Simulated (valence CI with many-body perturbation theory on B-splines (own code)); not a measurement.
## Md⁶⁰⁺: calculated level list

Calculated by valence CI with perturbative core correlation (CI+MBPT): five valence electrons over a frozen Dirac-Fock core [Kr], a basis of 7 s, 7 p, 8 d, 6 f, 4 g, 1 h functions for each j, with the one-electron correlation potential Σ1, the two-electron term Σ2, the three-electron term Σ3, Breit, model QED; selected CI, second order for the rest, scaled by the run's own slope (own B-spline code, finite nucleus).

The last digits are not significant, and no measured levels were compared; by estimate large intervals hold to a few tenths of a per cent, small ones and those within an open d or f shell to about a per cent. Excitations out of the core, of the other parity, are not computed and may begin above about 215 eV (a cautious bound); beyond it only levels of the ground parity were kept, without lifetimes.

Levels 1 to 37 of 37, with energies above the lowest level, (4d3/2^4 4d5/2) J=5/2. "Leading %" is the weight of the configuration and term that name the level; weights of strongly mixed levels are sums over their largest components and can fall short. In the jj column 3d3/2^4 stands for four electrons in 3d with j = 3/2. Lifetimes count E1, E2, E3, M1 and M2 decay at the calculated energies, and are blank where another channel may lead or the interval is too uncertain; long ones can be off by a factor of two.

| No. | Configuration | Term | J | E (× 10³ cm⁻¹) | Leading % | g | Lifetime | Leading jj |
| --- | --- | --- | --- | --- | --- | --- | --- | --- |
| 1 | 4d⁵ | ²D | 5/2 | 0.00 | 28 | 1.224 |  | 4d3/2^4 4d5/2 (99 %) |
| 2 | 4d⁵ | ⁶S | 5/2 | 682.43 | 29 | 1.317 | 109 ns | 4d3/2^3 4d5/2^2 (99 %) |
| 3 | 4d⁵ | ⁴G | 7/2 | 736.99 | 29 | 1.170 | 249 ns | 4d3/2^3 4d5/2^2 (100 %) |
| 4 | 4d⁵ | ⁴D | 3/2 | 746.21 | 37 | 1.110 | 122 ns | 4d3/2^3 4d5/2^2 (99 %) |
| 5 | 4d⁵ | ²H | 11/2 | 747.93 | 47 | 1.089 |  | 4d3/2^3 4d5/2^2 (100 %) |
| 6 | 4d⁵ | ²G | 9/2 | 773.30 | 37 | 1.127 | 163 μs | 4d3/2^3 4d5/2^2 (99 %) |
| 7 | 4d⁵ | ²D | 5/2 | 792.65 | 41 | 1.118 | 9.19 μs | 4d3/2^3 4d5/2^2 (99 %) |
| 8 | 4d⁵ | ²F | 7/2 | 811.37 | 40 | 1.054 | 6.07 μs | 4d3/2^3 4d5/2^2 (99 %) |
| 9 | 4d⁵ | ²S | 1/2 | 816.38 | 37 | 1.696 | 43.7 μs | 4d3/2^3 4d5/2^2 (98 %) |
| 10 | 4d⁵ | ²D | 3/2 | 904.66 | 67 | 0.810 | 2.09 μs | 4d3/2^3 4d5/2^2 (98 %) |
| 11 | 4d⁵ | ⁶S | 5/2 | 1412.2 | 40 | 1.345 | 59.7 ns | 4d3/2^2 4d5/2^3 (98 %) |
| 12 | 4d⁵ | ⁴D | 7/2 | 1458.0 | 52 | 1.208 | 101 ns | 4d3/2^2 4d5/2^3 (100 %) |
| 13 | 4d⁵ | ⁴G | 11/2 | 1463.9 | 51 | 1.094 | 151 ns | 4d3/2^2 4d5/2^3 (100 %) |
| 14 | 4d⁵ | ⁴G | 9/2 | 1471.4 | 66 | 1.142 | 151 ns | 4d3/2^2 4d5/2^3 (99 %) |
| 15 | 4d⁵ | ²I | 13/2 | 1492.4 | 100 | 1.067 | 778 ns | 4d3/2^2 4d5/2^3 (100 %) |
| 16 | 4d⁵ | ⁴D | 1/2 | 1492.6 | 79 | 0.404 | 80.6 ns | 4d3/2^2 4d5/2^3 (99 %) |
| 17 | 4d⁵ | ⁴P | 3/2 | 1502.0 | 54 | 1.155 | 65.1 ns | 4d3/2^2 4d5/2^3 (99 %) |
| 18 | 4d⁵ | ²F | 5/2 | 1505.5 | 42 | 1.019 | 112 ns | 4d3/2^2 4d5/2^3 (99 %) |
| 19 | 4d⁵ | ²H | 9/2 | 1534.9 | 52 | 1.101 | 105 ns | 4d3/2^2 4d5/2^3 (100 %) |
| 20 | 4d⁵ | ²G | 7/2 | 1545.1 | 61 | 0.982 | 318 ns | 4d3/2^2 4d5/2^3 (100 %) |
| 21 | 4d⁵ | ²D | 3/2 | 1552.2 | 81 | 0.866 | 245 ns | 4d3/2^2 4d5/2^3 (98 %) |
| 22 | 4d⁵ | ⁴F | 5/2 | 1552.6 | 66 | 1.052 | 93.3 ns | 4d3/2^2 4d5/2^3 (99 %) |
| 23 | 4d⁵ | ⁴P | 1/2 | 1583.9 | 51 | 1.733 | 138 ns | 4d3/2^2 4d5/2^3 (97 %) |
| 24 | 4d⁵ | ²G | 7/2 | 1587.9 | 49 | 1.026 | 200 ns | 4d3/2^2 4d5/2^3 (99 %) |
| 25 | 4d⁵ | ²G | 9/2 | 1629.5 | 81 | 1.102 | 371 ns | 4d3/2^2 4d5/2^3 (99 %) |
| 26 | 4d⁵ | ²P | 3/2 | 1696.6 | 74 | 1.177 | 357 ns | 4d3/2^2 4d5/2^3 (99 %) |
| 27 | 4d⁵ | ²D | 5/2 | 1721.5 | 83 | 1.175 | 240 ns | 4d3/2^2 4d5/2^3 (99 %) |
| 28 | 4d⁵ | ⁴P | 5/2 | 2199.7 | 32 | 1.267 |  | 4d3/2 4d5/2^4 (99 %) |
| 29 | 4d⁵ | ²F | 7/2 | 2247.9 | 28 | 1.179 |  | 4d3/2 4d5/2^4 (100 %) |
| 30 | 4d⁵ | ²H | 11/2 | 2259.3 | 52 | 1.075 |  | 4d3/2 4d5/2^4 (100 %) |
| 31 | 4d⁵ | ⁴D | 3/2 | 2259.5 | 33 | 1.034 |  | 4d3/2 4d5/2^4 (99 %) |
| 32 | 4d⁵ | ²G | 9/2 | 2288.2 | 47 | 1.117 |  | 4d3/2 4d5/2^4 (99 %) |
| 33 | 4d⁵ | ²D | 5/2 | 2309.4 | 53 | 1.109 |  | 4d3/2 4d5/2^4 (99 %) |
| 34 | 4d⁵ | ²G | 7/2 | 2325.8 | 46 | 1.028 |  | 4d3/2 4d5/2^4 (99 %) |
| 35 | 4d⁵ | ²S | 1/2 | 2349.2 | 40 | 1.465 |  | 4d3/2 4d5/2^4 (98 %) |
| 36 | 4d⁵ | ²D | 3/2 | 2432.9 | 73 | 0.843 |  | 4d3/2 4d5/2^4 (98 %) |
| 37 | 4d⁵ | ²D | 5/2 | 3027.5 | 34 | 1.168 |  | 4d5/2^5 (99 %) |

The ionisation energy to 4d⁴ ³P0 of the next ion comes out as 3928.3 eV (NIST: 3926 ± 10 eV (theoretical)). All 37 levels together are meant to be complete up to 1733.2 × 10³ cm⁻¹.

The run behind this took 5.2 min on one thread of Intel Xeon at 2.3 GHz. The host was shared with other jobs, which can slow a run.
